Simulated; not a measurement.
The numbers below are computed, except where a source is named.
The strontium ion Sr3+, 35 electrons, occupied as [Ar] 3d10 4s2 4p5 (the NIST ground configuration). Level of theory: Dirac Kohn-Sham, LDA (Slater exchange, Perdew-Wang correlation), spin-unpolarised, spherical densities, finite nucleus; open shells fill j = l - 1/2 first; Fermi nuclear charge, rms radius 4.224 fm (a radial shooting solver on a logarithmic mesh with Libxc functionals).

Spin-orbit splittings of the eigenvalues, e(l+1/2) - e(l-1/2), with zeta = 2 splitting/(2l+1) and mean radii in bohr:

shell,occ.,splitting (eV),zeta (eV),<r> j=l-1/2,<r> j=l+1/2
2p,6,68.29,45.53,0.1476,0.1517
3p,6,10.50,7.002,0.4917,0.5022
3d,10,1.837,0.7347,0.4956,0.4993
4p,5,1.313,0.8756,1.472,1.500
4d,0,0.1256,0.05025,2.063,2.073
4f,0,0.0007470,0.0002134,4.295,4.296
5p,0,0.2699,0.1799,3.556,3.607

The calculation behind this took 0.09 s (wall time) on one thread (processor not recorded).
